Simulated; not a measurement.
C3H7ClSi can be A, `[SiH3][C@H]1C[C@@H]1Cl`, or B, `[SiH3]C/C=C/Cl`.

Isolated molecules relaxed with PBE0-D4/def2-TZVP; ΔE leaves out vibrations. CCSD(T)/CBS is the MP2 limit (def2-TZVPP, def2-QZVPP) plus CCSD(T) − MP2 in def2-TZVPP, frozen cores. Functionals use def2-TZVPP. B3LYP here is the variant with VWN-RPA as its local correlation; programs differ in this. Each species was taken in one conformer, which may not be the lowest.

Q: Which is lower in electronic energy at CCSD(T)/CBS, and by how much? (Best estimate.)

A: the program gave: B, by 28.6 kJ/mol.

Q: Give E(B) − E(A) in kJ/mol with HF/def2-TZVPP, MP2/def2-TZVPP, PBE0-D4, B3LYP, B2PLYP, B3LYP-D4, ωB97M-V. (Estimate.)

A: Computed: HF/def2-TZVPP -36.2, MP2/def2-TZVPP -18.8, PBE0-D4 -17.9, B3LYP -39.3, B2PLYP -33.5, B3LYP-D4 -37.2, ωB97M-V -22.4. None reverses the order clearly.

Largest T1 diagnostic: 0.011.

In def2-TZVPP, CCSD(T) changes the Hartree–Fock value by +7.4 kJ/mol (the triples alone add −1.4 kJ/mol) and MP2 changes it by +17.4 kJ/mol. From PBE to PBE0 (25 % exact exchange), in def2-TZVPP and without D4, E(B) − E(A) moves by +8.2 kJ/mol.

Wall times of runs on species here (12 atoms): PBE0-D4/def2-TZVPP single point (2 runs), 2.6 to 3.2 s each; CCSD(T)/def2-TZVPP single point (2 runs), 1.7 to 2.3 min each. They ran on 4 threads of AMD EPYC 7B13 or Intel Xeon Platinum 8488C. The hosts were shared, so the times are rough. The program was a development build.
